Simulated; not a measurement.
Results of a calculation; reference values are marked as such.
All-electron atom: Md+ in [Rn] 5f13 7s1. Level of theory: scalar-relativistic Kohn-Sham, LDA (Slater exchange, VWN5 correlation), spin-polarised, spherical densities, finite nucleus; open shells are filled with parallel spins first (spin-orbit coupling, left out, can overturn this in heavy ions); Fermi nuclear charge, rms radius 5.89 fm (estimated from 0.836 A^(1/3) + 0.57 fm) (a radial shooting solver on a logarithmic mesh with Libxc functionals).

Radial electron density D(r) = 4 pi r^2 rho(r):

r (bohr),D(r) (e/bohr),spin D(r)
0.0005824,18.98,0.000448
0.0006835,23.18,0.000544
0.0008021,28.19,0.000656
0.0009338,33.79,0.000780
0.001096,40.66,0.000928
0.001286,48.63,0.00110
0.001509,57.73,0.00128
0.001771,67.97,0.00148
0.002078,79.24,0.00168
0.002439,91.34,0.00187
0.002862,103.9,0.00204
0.003332,115.8,0.00216
0.00391,127.7,0.00222
0.004588,137.9,0.00217
0.005384,145.7,0.00200
0.006319,150.2,0.00168
0.007415,150.7,0.00123
0.008701,147.6,0.000677
0.01021,141.7,0.000125
0.01189,135.4,-0.000271
0.01395,130.9,-0.000382
0.01637,131.9,-0.0000226
0.01921,140.7,0.000862
0.02254,157.3,0.00212
0.02646,178.1,0.00331
0.03105,196.3,0.00383
0.03643,204.3,0.00326
0.04241,198.7,0.00196
0.04977,182.2,0.00130
0.05841,165.9,0.00411
0.06854,162.9,0.0136
0.08044,176.7,0.0323
0.09439,195.4,0.0620
0.1108,198.5,0.105
0.13,176.9,0.165
0.1513,146.6,0.235
0.1776,129.7,0.300
0.2084,137.4,0.316
0.2446,149.8,0.248
0.287,140.1,0.118
0.3368,106.3,0.0175
0.3952,71.81,0.0449
0.4638,55.57,0.237
0.54,53.79,0.530
0.6336,52.32,0.860
0.7436,44.66,1.10
0.8726,34.15,1.15
1.024,25.27,0.996
1.202,18.73,0.705
1.41,13.42,0.421
1.655,8.818,0.263
1.927,5.336,0.257
2.261,2.857,0.338
2.653,1.465,0.412
3.113,0.7792,0.410
3.654,0.4366,0.328
4.288,0.2356,0.208
5.032,0.1089,0.103
5.905,0.03964,0.0386
6.874,0.01153,0.0113
8.067,0.002250,0.00223
9.466,0.0002976,0.000296

D(r) has 5 maxima, at r = 0.00701, 0.0367, 0.105, 0.251, 0.562 bohr, and minima at 0.0148, 0.0653, 0.182, 0.519 bohr, inside which lie 1.80, 10.74, 30.34, 63.83 electrons.

Timing: the run behind this needed 2.7 s (wall time) on one thread (processor not recorded).
